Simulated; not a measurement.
The C5–H7 bond of CH7BO (SMILES B.CO) is stretched (multiplicity 1, the rest rigid).
Geometry at rest (charge 0, multiplicity 1):
```xyz
10

B     -1.286    -0.282    -0.600
H     -1.709    -0.752     0.430
H     -1.572     0.870    -0.785
H     -1.368    -1.002    -1.560
C      0.795     0.509     0.813
O      0.368    -0.216    -0.360
H      0.346     0.075     1.706
H      0.438     1.526     0.678
H      1.882     0.491     0.865
H      0.699    -1.123    -0.333
```

Cores are frozen in the correlated methods.

Codes used: the program with Gaussian orbitals. Values without a source in brackets are computed.

Energies above the point at 1.090 Å (the B3LYP-D3(BJ) bond length), FIC-MRCISD+Q on CASSCF(2,2)/cc-pVDZ (kcal/mol): 7.44 at 0.981 Å; 2.84 at 1.199 Å; 109.46 at 3.487 Å.

Problem. Take the last value as the depth D of a Morse curve D(1 − e^(−a(R − R₀)))², fit a and R₀ to the two near points, and test it at 1.471 and 1.907 Å.

Solution. 
With D = 109.5, both near points (counted from the curve's value at 1.090 Å) are met by a = 1.89 Å⁻¹ and R₀ = 1.104 Å, so k = 2Da² = 779 kcal/(mol Å²). The curve then gives 27.2 and 66.5 kcal/mol; the level itself gives 27.4 and 69.5, so Morse is off by -0.2 and -3.0.
